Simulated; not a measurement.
All-electron atom: Lr XXXVII in [Kr] 4d10 4f14 5s2 5p5. All-electron calculation, Dirac Kohn-Sham, relativistic LDA (MacDonald-Vosko exchange, VWN5 correlation), spin-unpolarised, spherical densities, finite nucleus; open shells fill j = l - 1/2 first; Fermi nuclear charge, rms radius 5.95 fm (estimated from 0.836 A^(1/3) + 0.57 fm). Program: a radial shooting solver on a logarithmic mesh with Libxc functionals.

Unscreened Slater integrals over Kohn-Sham orbitals (cm^-1). Large and small components are both included.

\begin{tabular}{lr}
integral & value \\ \hline
F0(5p3/2,5p3/2) & 346480 \\
F2(5p3/2,5p3/2) & 185200 \\
F0(5p3/2,5p1/2) & 363360 \\
G2(5p3/2,5p1/2) & 176370 \\
F0(5p3/2,5s1/2) & 365280 \\
G1(5p3/2,5s1/2) & 227190 \\
F0(5p3/2,4f7/2) & 424410 \\
F2(5p3/2,4f7/2) & 138950 \\
G2(5p3/2,4f7/2) & 39757 \\
G4(5p3/2,4f7/2) & 38249 \\
F0(5p1/2,5p1/2) & 384950 \\
F0(5p1/2,5s1/2) & 387300 \\
G1(5p1/2,5s1/2) & 265820 \\
F0(5p1/2,4f7/2) & 461700 \\
G4(5p1/2,4f7/2) & 50384 \\
F0(5s1/2,5s1/2) & 389780 \\
F0(5s1/2,4f7/2) & 465750 \\
G3(5s1/2,4f7/2) & 54163 \\
F0(4f7/2,4f7/2) & 699890 \\
F2(4f7/2,4f7/2) & 368830 \\
F4(4f7/2,4f7/2) & 240160 \\
F6(4f7/2,4f7/2) & 175530 \\
\end{tabular}

Timing: the calculation behind this took 0.12 s of wall time on one thread (processor not recorded).
